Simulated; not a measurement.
C2H7Al, charge -1, doublet, at a GFN2-xTB geometry (such geometries of metal compounds can be far from the true shape) (a state made from the parent by changing its charge; the spin is typed, not shown lowest) (a gas-phase anion, which may not be bound at this level). Base run: B3LYP/6-31G** run with an electronic-structure code.

The program was given this input:
Input:
```yaml
crystal:
  periodic: [false, false, false]
  atoms:
    - {symbol: Al, position_ang: [0.72979096, -0.11447531, -0.08457774]}
    - {symbol: C, position_ang: [-0.72047631, -1.52848099, 0.40299154]}
    - {symbol: H, position_ang: [-0.32993588, -2.55612122, 0.33806958]}
    - {symbol: H, position_ang: [-1.60409967, -1.51079989, -0.25270682]}
    - {symbol: H, position_ang: [-1.11329866, -1.43071967, 1.42773765]}
    - {symbol: C, position_ang: [-0.27281966, 1.71143823, -0.11954513]}
    - {symbol: H, position_ang: [0.37240532, 2.52707988, -0.48175300]}
    - {symbol: H, position_ang: [-0.63344015, 2.04226083, 0.86761268]}
    - {symbol: H, position_ang: [-1.15679819, 1.72654885, -0.77482892]}
    - {symbol: H, position_ang: [0.93766048, -0.40781324, -1.72529904]}
basis:
  gaussian:
    orbitals: 6-31G__.json
hamiltonian:
  xc: b3lyp
total_charge: -1
magnetization: {spin_polarized: true, initial_magnetization: 1}
```
The basis file holds 6-31G** in the JSON format of the Basis Set Exchange.

Variants of this job, named by their change:

```tsv
change	ΔE vs base (kcal/mol)	<S^2>
base	0.000	0.751
charge = -1; multiplicity = 6	275.9	8.760
charge = 0; multiplicity = 3	82.2	2.006
charge = 0; multiplicity = 1	…	0.000
charge = -1; multiplicity = 4	135.8	3.755
charge = 0; multiplicity = 3; reference = restricted open-shell	83.3	2.000
reference = restricted open-shell	0.148	0.750
charge = -1; multiplicity = 4; reference = restricted open-shell	136.7	3.750
charge = 1; multiplicity = 2	…	…
charge = -1; multiplicity = 6; reference = restricted open-shell	278.0	8.750
charge = -2; multiplicity = 1	…	0.000
```

### Question
Complete the blanks.

### Answer

- charge = 0; multiplicity = 1, ΔE vs base (kcal/mol): 24.75
- charge = 1; multiplicity = 2, ΔE vs base (kcal/mol): 235.7
- charge = 1; multiplicity = 2, <S^2>: 0.780
- charge = -2; multiplicity = 1, ΔE vs base (kcal/mol): 126.5

All states are at the same geometry, so the differences are vertical. Another spin state of an ion may lie lower. Anions depend strongly on diffuse functions, and one that lies above the neutral species isn't bound at this level. A row whose <S^2> is well above S(S+1) is a mixture of spin states.
